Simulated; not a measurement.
`CB(C)[SiH2]Cl` + `O[SiH2]S` → `O[SiH2]S[SiH2]Cl` + `CBC`  (cleavage of the Si–B bond)

Calculated with an electronic-structure code (gas phase, PBE0-D4/def2-TZVP geometries, no zero-point term in ΔE). CCSD(T)/CBS is the MP2 limit (def2-TZVPP, def2-QZVPP) plus CCSD(T) − MP2 in def2-TZVPP, frozen cores. DFT in def2-TZVPP. Each species was taken in one conformer, which may not be the lowest.

`CB(C)[SiH2]Cl`:

Z-matrix (Å, degrees):
```
C
B 1 1.555
H 1 1.093 2 114.4
H 1 1.103 2 105.0 3 114.4
H 1 1.093 2 114.6 3 -128.9
C 2 1.561 1 121.7 3 146.1
Si 2 2.025 1 120.7 3 -34.4
H 6 1.103 2 104.6 1 -87.3
H 6 1.092 2 116.3 1 156.1
H 6 1.094 2 113.5 1 27.5
Cl 7 2.073 2 112.6 1 7.3
H 7 1.489 2 112.0 1 127.8
H 7 1.490 2 111.1 1 -112.4
```

`O[SiH2]S`:

Cartesian coordinates in Å:
```
O -0.924 -1.148 -0.292
Si 0.303 -0.271 0.356
S 0.216 1.803 -0.136
H -1.816 -0.828 -0.149
H 0.276 -0.262 1.840
H 1.530 -0.905 -0.168
H 0.416 1.611 -1.451
```

`O[SiH2]S[SiH2]Cl`:

Z-matrix (Å, degrees):
```
Si
S 1 2.145
O 1 1.638 2 112.0
H 1 1.483 2 103.8 3 122.9
H 1 1.478 2 111.1 3 -117.2
Si 2 2.121 1 97.5 3 47.5
H 3 0.959 1 118.5 2 44.2
Cl 6 2.059 2 111.6 1 -83.8
H 6 1.479 2 110.9 1 35.8
H 6 1.477 2 107.5 1 158.9
```

`CBC`:

```xyz
10

C     1.351   -0.080   -0.279
B    -0.060   -0.530    0.204
C    -1.316    0.390    0.159
H     1.484   -0.544   -1.270
H     2.169   -0.473    0.330
H     1.472    0.997   -0.416
H    -0.186   -1.646    0.637
H    -2.242   -0.139   -0.082
H    -1.219    1.275   -0.474
H    -1.453    0.751    1.191
```

CCSD(T)/CBS gives -19.8 kcal/mol.

Another level gave -18.2 kcal/mol. Which?
A. PBE/def2-TZVPP
B. MP2/def2-TZVPP
C. PBE0/def2-TZVPP
D. HF/def2-TZVPP

C. PBE0 -18.2, MP2/def2-TZVPP -21.5, PBE -17.1, HF/def2-TZVPP -20.2 kcal/mol.

Largest T1 diagnostic among the species: 0.011.

From PBE to PBE0 (25 % exact exchange), in def2-TZVPP and without D4, ΔE moves by −1.1 kcal/mol. The D4 term adds −1.3 kcal/mol with B3LYP and −0.7 kcal/mol with PBE0; it sums over pairs of atoms, weighted by their polarisabilities, and B3LYP, whose exchange is more repulsive, gets the larger term.

B3LYP here is the variant with VWN-RPA as its local correlation; programs differ in this.

CCSD(T)/CBS has its own doubt, a few kJ/mol and more with outer-core shells, so smaller differences from it don't rank the levels.

Wall-clock times of runs on species here (7 to 13 atoms): PBE0-D4/def2-TZVPP single point (4 runs), 3 to 6.5 s each on 2 to 4 threads; MP2/def2-QZVPP single point (4 runs), 6 to 32 s each on 2 to 4 threads, plus one NVIDIA H100 GPU for one of the runs; PBE0-D4/def2-TZVP relaxation (4 runs), 31 to 59 s each on 2 to 4 threads, plus one NVIDIA H100 GPU for one of the runs; CCSD(T)/def2-TZVPP single point (4 runs), 8 s to 4.1 min each on 2 to 4 threads, plus one NVIDIA H100 GPU for one of the runs; PBE0-D4/def2-TZVP vibrational analysis (2 runs), 88 s to 1.9 min each on 2 threads. They ran on various AMD EPYC and Arm Neoverse processors (where recorded). Some hosts and some GPUs were shared with other jobs. The program was a development build.
